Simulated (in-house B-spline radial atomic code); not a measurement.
wB97X excitations of Ac3+

Method: wB97X. Computed with a B-spline radial code for spherical atoms: linear response of the closed shell [Xe] 4f14 5d10 6s2 6p6 with the functional's adiabatic kernel; scalar-relativistic (spin-free one-electron X2C), finite nucleus, no spin-orbit coupling, no double excitations, S, P, D and F terms only; shells from n = 4 respond. Only terms of natural parity with L up to 3 were computed.

Spin-orbit coupling is strong here, so these LS terms don't match observed levels.

Command:
```bash
python run_td.py task.json out
```
Settings (radii: box in bohr, nucleus in fm):
```
Z                        89
electrons                86
configuration            [Xe] 4f14 5d10 6s2 6p6
hamiltonian              x2c
method                   wb97x
box_radius               23.08
rms_radius               5.66974
intervals                71
```

Cost of the run: 6.4 s on 1 thread of Intel(R) Xeon(R) Platinum 8488C (Sapphire Rapids), on a shared host.

The lowest states, in the order of their Tamm-Dancoff energies; the method's threshold (minus the highest occupied level) is 45.27 eV. Labels give the largest channel, * marks a mixed state, and oscillator strengths are full-response dipole values. Semilocal kernels can invert the small singlet-triplet splittings of Rydberg terms. Energies in eV:

```json
{"state": "6p → 5f 3D", "full response": "19.671", "Tamm-Dancoff": "19.737", "oscillator strength": "-"}
{"state": "6p → 6d 3P", "full response": "?", "Tamm-Dancoff": "?", "oscillator strength": "-"}
{"state": "6p → 6d 3F", "full response": "?", "Tamm-Dancoff": "?", "oscillator strength": "-"}
{"state": "6p → 6d 1F", "full response": "20.874", "Tamm-Dancoff": "20.900", "oscillator strength": "-"}
{"state": "6p → 7s 3P", "full response": "21.612", "Tamm-Dancoff": "21.620", "oscillator strength": "-"}
{"state": "6p → 7s 1P", "full response": "21.774", "Tamm-Dancoff": "21.802", "oscillator strength": "0.4"}
{"state": "6p → 5f 1D", "full response": "22.821", "Tamm-Dancoff": "23.030", "oscillator strength": "-"}
{"state": "6p → 6d 1P", "full response": "24.177", "Tamm-Dancoff": "24.780", "oscillator strength": "5.84"}
{"state": "6p → 7p 3S", "full response": "26.394", "Tamm-Dancoff": "26.411", "oscillator strength": "-"}
{"state": "6p → 7p 3D", "full response": "26.869", "Tamm-Dancoff": "26.879", "oscillator strength": "-"}
```

**Question.** Where does 6p → 6d 3P lie?

**Answer.** At 19.725 eV in full response, 19.784 eV in Tamm-Dancoff.

**Question.** Where does 6p → 6d 3F lie?

**Answer.** At 19.938 eV in full response, 20.021 eV in Tamm-Dancoff.

**Question.** How large is the singlet-triplet splitting of 6p → 6d (F terms) in Tamm-Dancoff?

**Answer.** 0.879 eV, from the unrounded values.

**Question.** What polarisabilities and dispersion coefficient does the method give?

**Answer.** Dipole 9.982 bohr³, quadrupole 41.71 bohr⁵, C6 79.31 hartree·bohr⁶ for two such species.
